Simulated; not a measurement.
Reactions of H₄OSSi, SMILES `O[SiH2]S`.

Calculated with an electronic-structure code (gas phase, PBE0-D4/def2-TZVP geometries, no zero-point term in ΔE). CBS: MP2 limit from def2 TZ/QZ plus the TZ coupled-cluster correction, frozen cores. This one scheme is used for every species. No spin–orbit coupling; open shells (•) take unrestricted orbitals. One conformer a species, not always the lowest. Close contacts that the SMILES don't draw, and that count in the energies: S···B 2.13 Å in `CB[SiH](O)S`.

| reaction | CCSD(T)/CBS(def2) (eV) |
| --- | --- |
| `O[SiH2]S` + `O=CNC(F)[SiH3]` → `O=CN[SiH2]O` + `FC([SiH3])S` | ? |
| `O[SiH2]S` + `C=C[SiH](O)O` → `C=C[SiH](O)O[SiH2]O` + H₂S | -0.64 |
| `O[SiH2]S` + `O[SiH2][SiH3]` → `O[SiH2][SiH](O)S` + SiH₄ | 0.01 |
| `O[SiH2]S` + `O[SiH3]` → `[SiH3]O[SiH2]S` + H₂O | -0.22 |
| `O[SiH2]S` + `[SiH3]`• → `O[SiH2][S]`• + SiH₄ | -0.09 |
| `O[SiH2]S` + `CBO[SiH](N)F` → `CB[SiH](O)S` + `N[SiH](O)F` | 1.74 |
| `O[SiH2]S` + `OBF` → `O[SiH2]OBF` + H₂S | ? |
| `O[SiH2]S` + `[OH]`• → `O[SiH2][S]`• + H₂O | -1.36 |
| `O[SiH2]S` + CH₄ → `C[SiH2]O` + H₂S | ? |
| `O[SiH2]S` + `[SiH3]P` → `O[SiH2]P[SiH3]` + H₂S | 0.39 |

Problem. Fill in the missing values. (An estimate is asked.)

Solution. The program gave: `O[SiH2]S` + `O=CNC(F)[SiH3]` → `O=CN[SiH2]O` + `FC([SiH3])S`: -0.09 eV; `O[SiH2]S` + `OBF` → `O[SiH2]OBF` + H₂S: -0.40 eV; `O[SiH2]S` + CH₄ → `C[SiH2]O` + H₂S: +0.75 eV.

Largest T1 diagnostic: 0.015, for `O=CN[SiH2]O`.

Wall times of runs on species here (2 to 15 atoms): PBE0-D4/def2-TZVP relaxation (25 runs), 0.6 s to 1.7 min each on 2 to 4 threads, plus one NVIDIA H100 GPU for 2 of the runs; PBE0-D4/def2-TZVP vibrational analysis (18 runs), 0.8 s to 2.7 min each on 2 to 4 threads. They ran on various AMD EPYC, Arm Neoverse and Intel Xeon processors (where recorded). Some hosts and some GPUs were shared, so the times are rough. The program was a development build.
